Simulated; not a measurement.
Nb I, 41 electrons, occupied as [Ar] 3d10 4s2 4p5 4d5 5s1 (not the ground configuration). All-electron calculation, scalar-relativistic Kohn-Sham, LDA (Slater exchange, Perdew-Zunger correlation), spin-polarised, spherical densities, finite nucleus; open shells are filled with parallel spins first (spin-orbit coupling, left out, can overturn this in heavy ions); Fermi nuclear charge, rms radius 4.324 fm. Program: a radial shooting solver on a logarithmic mesh with Libxc functionals.

X-ray form factor f0, the Fourier transform of the density (f0(0) = 41):

sin(theta)/lambda (1/angstrom)  f0 (electrons)
0.05                                    40.012
0.1                                     37.631
0.15                                    34.836
0.2                                     32.159
0.25                                    29.741
0.3                                     27.598
0.4                                     24.071
0.5                                     21.358
0.6                                     19.167
0.8                                     15.515
1                                       12.414
1.25                                     9.445
1.5                                      7.531
2                                        5.676

The run behind this took 0.27 s on one thread (processor not recorded).
